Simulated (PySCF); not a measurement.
C3H10BN.
InChI=1S/C3H10BN/c1-3(2)5-4/h3,5H,4H2,1-2H3

Torsions of this conformer, `[BH2:1][NH:2][CH:3]([CH3:4])[CH3:5]`: B1–N2–C3–C4 119°.

The closed-shell ground state was solved at several levels (PySCF, density fitting, gas phase, non-relativistic). Geometry: GFN2-xTB, one conformer, isolated molecule.

| level | basis functions | HOMO (eV) | LUMO (eV) | gap (eV) | dipole (D) |
| --- | --- | --- | --- | --- | --- |
| B3LYP/pcJ-1 | 235 | -7.58 | 0.21 | 7.79 | 2.16 |
| PBE0/pcSseg-1 | 135 | -7.83 | 0.45 | 8.28 | 2.16 |

(1) Estimate the row for CAM-B3LYP/def2-SVPD, a basis of 180 functions; the other rows only guide the guess.

(2) Over all these levels, which gives the widest orbital gap and which the narrowest?

(3) How far do the dipole and the HOMO energy spread over the levels?

## Answers

(1) HOMO -9.24 eV, LUMO 1.16 eV, gap 10.40 eV, dipole 2.06 D.

(2) CAM-B3LYP/def2-SVPD (range-separated hybrid) has the widest, 10.40 eV, and B3LYP/pcJ-1 (global hybrid, 20 % exact exchange) the narrowest, 7.79 eV. Functional and basis both differ between the two, so the spread mixes both effects.

(3) The dipole runs from 2.06 to 2.16 D (mean 2.13 D) and the HOMO from -9.24 to -7.58 eV.

Wall-clock times with 15 atoms in the input: PBE0/pcSseg-1 NMR shielding, 29 s on one thread of Intel Xeon at 2.7 GHz; TDDFT CAM-B3LYP/def2-SVPD, 38 s on one thread of Arm Neoverse V2; B3LYP/pcJ-1 indirect spin-spin coupling, 71 s on one thread of Intel Xeon at 2.7 GHz. The times give a sense of scale, and aren't a controlled comparison. The hosts were shared with other jobs.
